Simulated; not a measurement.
Nudged elastic band run: H₂C₁₈O

Input:

```yaml
crystal:
  lattice:
    - [7.398, 0.0, 0.0]
    - [-3.699, 6.406856, 0.0]
    - [0.0, 0.0, 12.0]
  atoms:
    - { symbol: C, position: [0.00270451, -0.00118513, 0.06319699] }
    - { symbol: C, position: [0.22578891, 0.11030307, 0.06317665] }
    - { symbol: C, position: [0.00383838, 0.33225962, 0.06315381] }
    - { symbol: C, position: [0.22458138, 0.44249193, 0.06310848] }
    - { symbol: C, position: [0.00274881, 0.66446308, 0.06301067] }
    - { symbol: C, position: [0.22564076, 0.77597282, 0.06283897] }
    - { symbol: C, position: [0.33726544, -0.00092006, 0.06299865] }
    - { symbol: C, position: [0.5580136, 0.10935395, 0.06309292] }
    - { symbol: C, position: [0.33621771, 0.33106573, 0.06321581] }
    - { symbol: C, position: [0.55911233, 0.44250156, 0.0632289] }
    - { symbol: C, position: [0.33609507, 0.66553222, 0.06296113] }
    - { symbol: C, position: [0.55940971, 0.77717885, 0.06302008] }
    - { symbol: C, position: [0.66958019, -0.0021581, 0.06308504] }
    - { symbol: C, position: [0.89238621, 0.10912399, 0.06320449] }
    - { symbol: C, position: [0.66939093, 0.33219044, 0.06322533] }
    - { symbol: C, position: [0.89246583, 0.44370812, 0.06311755] }
    - { symbol: C, position: [0.67066985, 0.66567214, 0.06316684] }
    - { symbol: C, position: [0.89138092, 0.77606623, 0.06315598] }
    - { symbol: O, position: [0.29971571, 0.74303437, 0.34126584] }
    - { symbol: H, position: [0.30259885, 0.71295041, 0.26265126] }
    - { symbol: H, position: [0.3430285, 0.65450786, 0.37845741] }
basis:
  ecutwfc: 420.0
kpoints:
  mp_grid: { grid: [2, 2, 1] }
hamiltonian:
  xc: pbe
  dispersion: d3bj
scf:
  occupations: { method: fermi_dirac, width: 0.05 }
  lower_state_search: "off"
neb:
  images: 5
  f_tol: 0.05
  initial_path: idpp
  max_iterations: 51
  optimiser: fire
  final_atoms:
    - { symbol: C, position: [0.00056315, -0.00549101, 0.07160358] }
    - { symbol: C, position: [0.21947804, 0.10609582, 0.06733117] }
    - { symbol: C, position: [0.00055197, 0.33582549, 0.0759973] }
    - { symbol: C, position: [0.2193011, 0.43990929, 0.0779318] }
    - { symbol: C, position: [7.741e-05, 0.66594336, 0.0689163] }
    - { symbol: C, position: [0.21841273, 0.77666979, 0.07558184] }
    - { symbol: C, position: [0.32913581, -0.00499574, 0.06894319] }
    - { symbol: C, position: [0.55368765, 0.10771968, 0.07348684] }
    - { symbol: C, position: [0.33064687, 0.33175806, 0.07244873] }
    - { symbol: C, position: [0.55312488, 0.44196735, 0.07388776] }
    - { symbol: C, position: [0.33060689, 0.66445759, 0.10929422] }
    - { symbol: C, position: [0.5551736, 0.7757717, 0.07794975] }
    - { symbol: C, position: [0.65925335, -0.00548628, 0.07602057] }
    - { symbol: C, position: [0.88695836, 0.10811514, 0.09576647] }
    - { symbol: C, position: [0.66521012, 0.32986584, 0.07387203] }
    - { symbol: C, position: [0.88736444, 0.44139395, 0.07344897] }
    - { symbol: C, position: [0.66333383, 0.66443436, 0.07245823] }
    - { symbol: C, position: [0.8889846, 0.77559794, 0.06730549] }
    - { symbol: O, position: [0.32458328, 0.67050797, 0.23494616] }
    - { symbol: H, position: [0.88751868, 1.10760449, 0.18974118] }
    - { symbol: H, position: [0.39540656, 0.59744489, 0.26140171] }
  order_check: true
```

Command:

```bash
$ dft run input.yaml --threads 1 --pin off --max-ram 3072MiB --backend cpu --events-out ev --progress --plain --runs-dir out
```

Output, in part (warnings, iteration lines):

```
NEB end point (image 0): max|allowed force component| = 1.953e-2 eV/Å (the criterion of neb.relax_end_points is 1.000e-2)
NEB end point (image 6): max|allowed force component| = 7.099e-3 eV/Å (the criterion of neb.relax_end_points is 1.000e-2)
NEB iter   1: max|band force component| = 4.319e0 eV/Å  barrier→ = 6.1705 eV  barrier← = 2.9116 eV  Δτ_max = 0.0789 Å  (74 SCF iters)
NEB iter   2: max|band force component| = 4.140e0 eV/Å  barrier→ = 5.8425 eV  barrier← = 2.5837 eV  Δτ_max = 0.1479 Å  (47 SCF iters)
NEB iter   3: max|band force component| = 3.295e0 eV/Å  barrier→ = 5.6251 eV  barrier← = 2.3662 eV  Δτ_max = 0.0660 Å  (49 SCF iters)
NEB iter   4: max|band force component| = 3.058e0 eV/Å  barrier→ = 5.5359 eV  barrier← = 2.2770 eV  Δτ_max = 0.0689 Å  (48 SCF iters)
NEB iter   5: max|band force component| = 3.025e0 eV/Å  barrier→ = 5.4996 eV  barrier← = 2.2407 eV  Δτ_max = 0.0656 Å  (44 SCF iters)
NEB iter   6: max|band force component| = 2.739e0 eV/Å  barrier→ = 5.4743 eV  barrier← = 2.2155 eV  Δτ_max = 0.0588 Å  (39 SCF iters)
NEB iter   7: max|band force component| = 2.462e0 eV/Å  barrier→ = 5.4541 eV  barrier← = 2.1953 eV  Δτ_max = 0.1108 Å  (39 SCF iters)
NEB iter   8: max|band force component| = 1.474e0 eV/Å  barrier→ = 5.4204 eV  barrier← = 2.1616 eV  Δτ_max = 0.1344 Å  (41 SCF iters)
[... lines left out ...]
NEB iter  51: max|band force component| = 8.527e-1 eV/Å  barrier→ = 3.9919 eV  barrier← = 0.7331 eV  CI = image 5  Δτ_max = 0.0185 Å  (31 SCF iters)
Error: NEB band did not converge after 51 iterations: max|band force component| = 8.53e-1 eV/Å (threshold 5.0e-2); raise `neb.max_iterations` in a new run, which can start from the last band evaluated (`neb.initial_path`, with `crystal.atoms` and `neb.final_atoms` set to its first and last images), …
```

It did not converge within its limit. The band didn't meet its force threshold, so its energies are provisional: the largest band force was still 0.85 eV/Å, and over the last iterations the top moved between 3.99 and 4.11 eV. Neighbouring images lie up to 2.1 Å apart, so the band is torn or far too coarse. Limits of this set-up: coarse k mesh, slab without dipole correction.

Final band (atoms are numbered from 1 in the order of the input):

```
image  path coordinate (Å)  energy (eV)  O19–H20 (Å)  C11–O19 (Å)  C14–H20 (Å)
    0                 0.00         0.00         0.97         3.42         4.54
    1                 0.96         0.02         0.97         3.26         3.96
    2                 1.91         0.03         0.97         3.17         3.50
    3                 2.89         0.07         0.98         3.19         2.94
    4                 3.90         0.97         1.05         2.98         2.20
    5                 4.88         3.99         2.09         2.93         1.24
    6                 6.98         3.26         3.82         1.51         1.13
```

Run time: 33 min on 1 thread of Arm Neoverse V1 (shared host), peak memory 1 GiB.
